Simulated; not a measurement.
Harmonic frequencies (cm⁻¹) at PBE0-D4/def2-TZVP from the program: 50, 82, 117, 136, 166, 229, 303, 312, 426, 458, 479, 534, 560, 671, 697, 702, 805, 938, 1017, 1051, 1060, 1148, 1230, 1373, 1423, 1444, 1446, 1513, 1563, 1692, 3042, 3101, 3102, 3123, 3124, 3245.

Which molecule is it?
A. `[F][In-]1([Cl])[O]C=CC=[O+]1`
B. `[CH3][Al-]1([Cl])[O]C=CC=[O+]1`
C. `[F][Zn-]1[O]C(C(F)(F)F)=CC(C(F)(F)F)=[O+]1`
D. `[CH3][Al-]1([OH])[O]C=CC=[O+]1`

B.

Wall times of runs on species here: PBE0-D4/def2-TZVP vibrational analysis (4 runs), 2 to 3.4 min each. They ran on one NVIDIA H100 GPU, with 2 to 11 threads of AMD EPYC 7R13 (where recorded). Some shared hosts and GPUs; development build.
